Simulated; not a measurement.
`OC#C[SiH3]` and `CC#C[SiH3]` differ in one atom or group.

PBE0-D4/def2-TZVP geometries, multiplicity 1. Each molecule was computed in one conformer, which needn't be the lowest.

```csv
property,`OC#C[SiH3]`
HOMO–LUMO gap (ωB97M-V/def2-TZVPP) / eV,11.24
size of the dipole moment (PBE/def2-TZVPP) / D,2.37
size of the dipole moment (ωB97M-V/def2-TZVPP) / D,2.29
HOMO energy (PBE/def2-TZVPP) / eV,-6.09
LUMO energy (PBE/def2-TZVPP) / eV,-0.83
LUMO energy (B3LYP/def2-TZVPP) / eV,-0.25
```

Question: What does the change do to each property? (An estimate is asked.)

Answer: The calculation gave: 
```
                                          property  `CC#C[SiH3]`  shift
           HOMO–LUMO gap (ωB97M-V/def2-TZVPP) / eV         12.16   0.92
    size of the dipole moment (PBE/def2-TZVPP) / D          1.68  -0.69
size of the dipole moment (ωB97M-V/def2-TZVPP) / D          1.64  -0.65
                 HOMO energy (PBE/def2-TZVPP) / eV         -6.54  -0.45
                 LUMO energy (PBE/def2-TZVPP) / eV         -0.69   0.14
               LUMO energy (B3LYP/def2-TZVPP) / eV          0.04   0.29
```

With PBE0 the HOMO falls by 0.38 eV and the LUMO rises by 0.12 eV, so the gap widens by about 0.50 eV. PBE moves the HOMO by -0.45 eV and ωB97M-V by -0.38 eV. Dipoles are sizes alone; their direction can turn.

B3LYP here is the variant with VWN-RPA as its local correlation; programs differ in this.

Positive LUMOs are unbound, so they and the gaps depend on the basis.

Wall times of runs on species here (8 to 10 atoms): PBE0-D4/def2-TZVPP single point (2 runs), 2.2 to 3.3 s each; B97M-V/def2-TZVPP single point (2 runs), 7 to 12 s each; wB97M-V/def2-TZVPP single point (2 runs), 8.5 to 14 s each; PBE0-D4/def2-TZVP relaxation (2 runs), 19 to 24 s each; PBE0-D4/def2-TZVP vibrational analysis (2 runs), 81 s to 2.7 min each. They ran on 2 to 4 threads of Arm Neoverse V1 (where recorded). Some hosts were shared with other jobs. The program was a development build.
